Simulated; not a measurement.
Values are calculated unless marked as measured or tabulated.
Species: Tb. Configuration: [Xe] 4f9 6s2 (the NIST ground configuration). Level of theory: scalar-relativistic Kohn-Sham, LDA (Slater exchange, Perdew-Wang correlation), spin-polarised, spherical densities, point nucleus; open shells are filled with parallel spins first (spin-orbit coupling, left out, can overturn this in heavy ions) (a radial shooting solver on a logarithmic mesh with Libxc functionals).

Normalised radial functions P(r) = r R(r), r in bohr:

r         5s down  4f down
0.002288   0.0831   0.0000
0.003125   0.1026   0.0000
0.00427    0.1236   0.0000
0.005787   0.1430   0.0000
0.007905   0.1572   0.0000
0.0108     0.1581   0.0000
0.01475    0.1352   0.0001
0.02016    0.0777   0.0004
0.02732   -0.0160   0.0013
0.03732   -0.1371   0.0037
0.05099   -0.2367   0.0105
0.06965   -0.2358   0.0279
0.09516   -0.0706   0.0689
0.13       0.2076   0.1548
0.1762     0.3685   0.3052
0.2407     0.1697   0.5351
0.3288    -0.3122   0.8000
0.4492    -0.5377   0.9988
0.6137    -0.1055   1.0341
0.8384     0.6397   0.9015
1.136      1.0159   0.6855
1.552      0.8344   0.4592
2.121      0.4166   0.2785
2.897      0.1254   0.1565
3.958      0.0209   0.0832
5.407      0.0016   0.0412
7.329      0.0001   0.0181
10.01      0.0000   0.0062
13.68      0.0000   0.0016

5s down: eigenvalue -46.431 eV, 4 radial nodes at r = 0.0261, 0.104, 0.271, 0.642 bohr, <r> = 1.33 bohr, 90 % of the charge inside 1.93 bohr. 4f down: eigenvalue -1.185 eV, 0 radial nodes, <r> = 0.966 bohr, 90 % of the charge inside 1.73 bohr.

Timing: the run behind this took 0.29 s of wall time on one thread (processor not recorded).
